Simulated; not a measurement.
A set of 12 reactions (ligand exchange), with CCSD(T)/CBS values in kJ/mol:

```
                                                                              reaction      ΔE
                                           `C[Si](O)(O)S` + NH₃ → `C[Si](N)(O)S` + H₂O    48.3
                        `[F][GaH][CH2][GaH2]` + H₂Se → `[F][GaH][SeH]` + `[CH3][GaH2]`   -69.8
            `N=C=C[SiH2][SiH3]` + `[SiH3]C[SeH]` → `[SiH3]C[Se][SiH3]` + `N=C=C[SiH3]`   -58.4
`[AlH2][C@@H]1O[Si@H]1Cl` + `N[SiH2][GeH3]` → `[AlH2][NH][SiH2][GeH3]` + `Cl[SiH]1CO1`  -103.0
                     `[SiH3]C[SiH2]Cl` + `BN[SiH3]` → `BN([SiH3])[SiH3]` + `C[SiH2]Cl`   -37.9
                              `CBC[SiH2]S` + `[OH][AlH2]` → `[AlH2][O][SiH2]S` + `CBC`  -104.0
                   `[CH3][AlH][CH](F)S` + `[SH][GeH3]` → `[CH3][AlH][S][GeH3]` + `FCS`  -131.0
                                 `N=C=C[SiH2][SiH3]` + H₂S → `[SiH3][SiH2]S` + `C=C=N`   -33.1
                `N=C=C[SiH2][SiH3]` + `[SH][GeH3]` → `[SiH3][SiH2][S][GeH3]` + `C=C=N`   -43.9
                          `[Cl][SnH]([Cl])[GeH3]` + H–F → `[F][SnH]([Cl])[GeH3]` + HCl    38.7
                        `C[Si](F)(P)Cl` + `[OH][AlH2]` → `C[Si](F)(Cl)[O][AlH2]` + PH₃  -124.2
                                   `C[SiH](Cl)[SeH]` + CH₃OH → `CO[SiH](C)[SeH]` + HCl    -2.9
```

Program: an electronic-structure code. Geometries: PBE0-D4/def2-TZVP. ΔE: electronic, gas phase. CCSD(T)/CBS is the MP2 limit (def2-TZVPP, def2-QZVPP) plus CCSD(T) − MP2 in def2-TZVPP, frozen cores. This one scheme is used for every species. DFT in def2-TZVPP. Elements past krypton have def2 core potentials. For Ga, Ge, Se, Sn outer-core shells are correlated without core-valence functions, which leaves a few kJ/mol of doubt a bond. Scalar relativity is left out up to krypton. One conformer a species, not always the lowest. Close contacts that the SMILES don't draw, and that count in the energies: Ga···F 2.19 Å in `[F][GaH][CH2][GaH2]`; S···Al 2.59 Å in `[CH3][AlH][CH](F)S`.

Give the mean, mean absolute and largest difference (level minus CCSD(T)/CBS, kJ/mol) for: PBE-D4, ωB97X-V, B2PLYP, r2SCAN, PBE0, HF/def2-TZVPP, MP2/def2-TZVPP, CCSD/def2-TZVPP, CCSD(T)/def2-TZVPP, HF/def2-QZVPP, MP2/def2-QZVPP, SCS-MP2/def2-QZVPP, MP2/CBS(def2), CCSD/CBS(def2). (Estimate.)

The calculation gave: 
| level | mean | mean absolute | largest |
| --- | --- | --- | --- |
| PBE-D4 | 6.4 | 8.2 | 23.6 |
| ωB97X-V | 0.3 | 2.6 | -9.3 |
| B2PLYP | -1.1 | 4.0 | -8.3 |
| r2SCAN | 1.9 | 4.2 | -9.2 |
| PBE0 | 3.9 | 6.3 | 12.7 |
| HF/def2-TZVPP | -9.8 | 12.8 | -31.8 |
| MP2/def2-TZVPP | 0.0 | 2.7 | -5.4 |
| CCSD/def2-TZVPP | -1.1 | 3.5 | -9.2 |
| CCSD(T)/def2-TZVPP | 0.5 | 2.7 | -4.3 |
| HF/def2-QZVPP | -10.5 | 13.6 | -34.0 |
| MP2/def2-QZVPP | -0.5 | 2.4 | -7.8 |
| SCS-MP2/def2-QZVPP | -2.4 | 3.5 | -6.3 |
| MP2/CBS(def2) | -0.5 | 3.1 | -9.5 |
| CCSD/CBS(def2) | -1.6 | 1.8 | -5.0 |

The largest T1 diagnostic in the set is 0.015, for `C=C=N` (customary mark 0.02).

CCSD(T)/CBS is a level of theory with its own doubt, and the functionals carry their triple-zeta basis error, so these figures describe this set and don't rank the functionals.

Wall-clock times of runs on species here (2 to 14 atoms): PBE-D4/def2-TZVPP single point (42 runs), 0.2 to 4.1 s each on 2 to 4 threads, plus one NVIDIA H100 GPU for one of the runs; PBE0-D4/def2-TZVPP single point (42 runs), 0.15 to 6 s each on 2 to 4 threads, plus one NVIDIA H100 GPU for one of the runs; CCSD(T)/def2-QZVPP single point (11 runs), 0.75 to 87 s each on 2 to 4 threads, plus one NVIDIA H100 GPU for one of the runs; MP2/def2-QZVPP single point (31 runs), 6 to 43 s each on 2 to 4 threads, plus one NVIDIA H100 GPU for one of the runs; CCSD(T)/def2-TZVPP single point (42 runs), 0.25 s to 17 min each on 2 to 4 threads, plus one NVIDIA H100 GPU for 2 of the runs; PBE0-D4/def2-TZVP vibrational analysis (38 runs), 0.8 s to 4.5 min each on 2 to 4 threads. They ran on various AMD EPYC, Arm Neoverse and Intel Xeon processors (where recorded). Some hosts and some GPUs were shared, and the program was a development build.
